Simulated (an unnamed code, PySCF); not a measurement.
Cl$_{2}$Hg, singlet, geometry from GFN2-xTB (such geometries of metal compounds can be far from the true shape) (core potentials on Hg). Base run: CASSCF(6,5)/def2-SVP run with PySCF.

PySCF was given this input:
```python
from pyscf import gto, scf, mcscf
import numpy

mol = gto.M(
    atom='''
Hg    0.00000000    0.00000000    0.00000000
Cl   -0.00000000   -0.00000000   -2.30127141
Cl    0.00000000    0.00000000    2.30127141
''',
    basis='def2-svp',
    ecp={'Hg': 'def2-svp'},
    verbose=4,
)

mf = scf.RHF(mol)
mf.kernel()
mc = mcscf.CASSCF(mf, 5, 6)
mc.fix_spin_(ss=0.0)
mc.kernel()
occ = numpy.linalg.eigvalsh(mc.fcisolver.make_rdm1(mc.ci, mc.ncas, mc.nelecas))[::-1]
ss = mc.fcisolver.spin_square(mc.ci, mc.ncas, mc.nelecas)[0]
print('natural occupations', occ.round(4), ' <S^2>', round(ss, 4))
```

Programs used: unnamed code, PySCF; a row that names a program was run with it.

Variants of this job, named by their change:

```tsv
change	ΔE vs base (kcal/mol)	natural occupations	<S^2> of the state	outcome
base	0.000	2.00 1.99 1.98 0.02 0.01	0.00	converged
active space = 4 electrons, 5 orbitals	?	?	0.00	converged
active space = 8 electrons, 7 orbitals	-	-	-	not converged
correction = SC-NEVPT2	-375.9	2.00 1.99 1.98 0.02 0.01	0.00	converged
code = unnamed; correction = SC-NEVPT2, all electrons	-376.0	-	-	converged
state_average = 2 states	-	-	-	not converged
orbitals = fixed (CASCI)	?	2.00 2.00 2.00 0.00 0.00	0.00	converged
orbitals = fixed (CASCI); correction = SC-NEVPT2	-381.1	2.00 2.00 2.00 0.00 0.00	0.00	converged
active space = 8 electrons, 6 orbitals	-0.096	2.00 2.00 1.99 1.98 0.02 0.01	0.00	converged
fix_spin_ = off	0.82	2.00 1.99 1.99 0.01 0.01	0.00	converged
conv_tol = 1e-5	0.005	2.00 1.99 1.98 0.02 0.01	0.00	converged
```

Fill in the missing entries.


- active space = 4 electrons, 5 orbitals, ΔE vs base (kcal/mol): -5.20
- active space = 4 electrons, 5 orbitals, natural occupations: 1.98 1.98 0.02 0.01 0.01
- orbitals = fixed (CASCI), ΔE vs base (kcal/mol): 17.12

Active orbitals are taken around the Fermi level unless the row says otherwise; CASSCF can end in different local minima, and two programs can end on different orbitals. State-averaged rows give the lowest state.
